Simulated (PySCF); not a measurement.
C6H8NP.
SMILES: `CC1=CC(C)=PN=C1`

Computed with PBE0/def2-SVPD in PySCF (dipole) on a GFN2-xTB geometry, gas phase.

Masses are those of the commonest isotopes; rigid-rotor values at the optimised geometry. 

Question: Give the principal moments of inertia and the rotational constants in MHz.

Answer: Ia = 181.53, Ib = 318.38, Ic = 493.65 u·Å²; 505379 MHz·u·Å²/I gives A = 2784, B = 1587, C = 1024 MHz.

Question: Classify the top.

Answer: An asymmetric top: κ = (2 × 1587 − 2784 − 1024)/(2784 − 1024) = -0.36.

Question: Is it planar, by Δ = Ic − Ia − Ib?

Answer: Not planar: Δ = Ic − Ia − Ib = -6.26 u·Å². For a rigid frame Δ = −2 Σ m c², so Σ m c² = 3.13 u·Å² lies off the ab plane: 3.12 from hydrogen and 0.01 from heavier atoms. The atom farthest from that plane is 1.05 Å away.

Question: Give the coordinates in the principal-axis frame, origin at the centre of mass.

Answer: The sense of each axis is arbitrary; atoms in the order of the calculation.
```csv
atom,mass (u),a (Å),b (Å),c (Å)
C1,12.000,-2.867,-0.791,0.013
C2,12.000,-1.466,-0.264,-0.013
C3,12.000,-1.236,1.107,-0.010
N4,14.003,-0.062,1.695,-0.003
P5,30.974,1.366,0.951,0.006
C6,12.000,0.940,-0.757,0.002
C7,12.000,2.023,-1.795,0.000
C8,12.000,-0.387,-1.147,-0.009
H9,1.008,-2.933,-1.747,-0.501
H10,1.008,-3.187,-0.940,1.045
H11,1.008,-3.554,-0.088,-0.453
H12,1.008,-2.087,1.783,-0.010
H13,1.008,2.987,-1.343,0.218
H14,1.008,1.819,-2.568,0.739
H15,1.008,2.082,-2.274,-0.978
H16,1.008,-0.608,-2.210,-0.012
```

Question: Which lines would a microwave search look for?

Answer: The dipole components are |μa| = 1.49 D, |μb| = 3.15 D, |μc| = 0.01 D. Intensities carry the squares of the components, which stand as 0.23 : 1.00 : 0.00 (a : b : c). Some lines, for components of 0.1 D or more:

```
type  branch         J(Ka,Kc)    MHz  lower level (cm⁻¹)
   a       Q  5(3,2) ← 5(3,3)    690               1.772
   a       Q  3(1,2) ← 3(1,3)   3353               0.513
   a       R  2(1,2) ← 1(1,1)   4659               0.127
   b       Q  5(2,3) ← 5(1,4)   4804               1.447
   a       R  2(0,2) ← 1(0,1)   5065               0.087
   b       R  2(1,2) ← 1(0,1)   5855               0.087
   b       Q  3(2,2) ← 3(1,3)   6214               0.513
   b       Q  3(3,0) ← 3(2,1)   6790               0.744
   b       Q  3(3,1) ← 3(2,2)   7480               0.720
   b       R  5(2,3) ← 4(3,2)   8440               1.326
   b       Q  5(4,1) ← 5(3,2)   9524               1.795
   b       Q  4(4,0) ← 4(3,1)   9953               1.332
   b       R  2(2,0) ← 1(1,1)  10096               0.127
   b       Q  5(4,2) ← 5(3,3)  10176               1.772
   a       R  5(0,5) ← 4(0,4)  11297               0.809
   a       R  4(2,2) ← 3(2,1)  11457               0.744
   b       Q  5(5,1) ← 5(4,2)  12987               2.111
   a       R  5(4,2) ← 4(4,1)  13402               1.664
   b       R  5(2,4) ← 4(1,3)  14727               0.997
   b       R  4(4,0) ← 3(3,1)  20835               0.969
   b       R  5(2,3) ← 4(1,4)  23753               0.815
```

Whether it is a minimum is left open (no frequencies). Zero-point vibration and centrifugal distortion are left out. A rigid rotor knows nothing of internal rotation, which can split or shift real lines. Quadrupole hyperfine structure (14N) is left out.

The run took 36 s of wall time (grids of density and orbitals included) on one thread, x86-64 server, no GPU, on a shared host. This is the PBE0/def2-SVPD job that gave the dipole, with the excitations it also computed.
